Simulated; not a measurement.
Reactions of C2H7FOSi, SMILES `C[SiH](O)CF`.

Calculated with an electronic-structure code (gas phase, PBE0-D4/def2-TZVP geometries, no zero-point term in ΔE). CBS: MP2 limit from def2 TZ/QZ plus the TZ coupled-cluster correction, frozen cores. This one scheme is used for every species. Functionals use def2-TZVPP. B3LYP here is the variant with VWN-RPA as its local correlation; programs differ in this. Elements past krypton have def2 core potentials. For Ga, Ge, I outer-core shells are correlated without core-valence functions, which leaves a few kJ/mol of doubt a bond. Scalar relativity is left out up to krypton. Each species was taken in one conformer, which may not be the lowest.

```json
{"reaction": "`C[SiH](O)CF` + `O[SiH2][GeH3]` → `O[SiH](O)CF` + `C[SiH2][GeH3]`", "CCSD(T)/CBS(def2) (eV)": "?"}
{"reaction": "`C[SiH](O)CF` + HI → `C[SiH](O)I` + `CF`", "CCSD(T)/CBS(def2) (eV)": "?"}
{"reaction": "`C[SiH](O)CF` + H₂O → `OCF` + `C[SiH2]O`", "CCSD(T)/CBS(def2) (eV)": "0.39"}
{"reaction": "`C[SiH](O)CF` + H–F → `C[SiH](O)F` + `CF`", "CCSD(T)/CBS(def2) (eV)": "-1.78"}
{"reaction": "`C[SiH](O)CF` + HCl → `FCCl` + `C[SiH2]O`", "CCSD(T)/CBS(def2) (eV)": "0.47"}
{"reaction": "`C[SiH](O)CF` + `[AlH2][I]` → `O[SiH]([AlH2])CF` + `CI`", "CCSD(T)/CBS(def2) (eV)": "2.39"}
{"reaction": "`C[SiH](O)CF` + `[SiH3]C#[C][GeH3]` → `C[SiH]([SiH3])CF` + `OC#[C][GeH3]`", "CCSD(T)/CBS(def2) (eV)": "2.41"}
{"reaction": "`C[SiH](O)CF` + `[OH][GeH2][O][SiH3]` → `C[SiH](O)[O][GeH2][OH]` + `FC[SiH3]`", "CCSD(T)/CBS(def2) (eV)": "-0.28"}
{"reaction": "`C[SiH](O)CF` + `[SH][GaH][Cl]` → `O[SiH](Cl)CF` + `[CH3][GaH][SH]`", "CCSD(T)/CBS(def2) (eV)": "?"}
{"reaction": "`C[SiH](O)CF` + `OB([SiH3])Cl` → `C[SiH](Cl)CF` + `OB(O)[SiH3]`", "CCSD(T)/CBS(def2) (eV)": "-0.33"}
```

Problem. Fill in the missing values. (Best estimate.)

Solution. The program gave: `C[SiH](O)CF` + `O[SiH2][GeH3]` → `O[SiH](O)CF` + `C[SiH2][GeH3]`: -0.26 eV; `C[SiH](O)CF` + HI → `C[SiH](O)I` + `CF`: -1.20 eV; `C[SiH](O)CF` + `[SH][GaH][Cl]` → `O[SiH](Cl)CF` + `[CH3][GaH][SH]`: +0.23 eV.

Largest T1 diagnostic: 0.014, for `OB(O)[SiH3]`.

Wall times of runs on species here (2 to 14 atoms): PBE0-D4/def2-TZVPP single point (29 runs), 0.15 to 7 s each on 2 to 4 threads, plus one NVIDIA H100 GPU for one of the runs; PBE0-D4/def2-TZVP relaxation (28 runs), 0.65 to 99 s each on 2 to 4 threads, plus one NVIDIA H100 GPU for one of the runs; CCSD(T)/def2-TZVPP single point (29 runs), 0.25 s to 4.5 min each on 2 to 4 threads, plus one NVIDIA H100 GPU for 2 of the runs; PBE0-D4/def2-TZVP vibrational analysis (21 runs), 0.8 s to 3.3 min each on 2 to 4 threads. They ran on various AMD EPYC, Arm Neoverse and Intel Xeon processors (where recorded). Some hosts and some GPUs were shared, and the program was a development build.
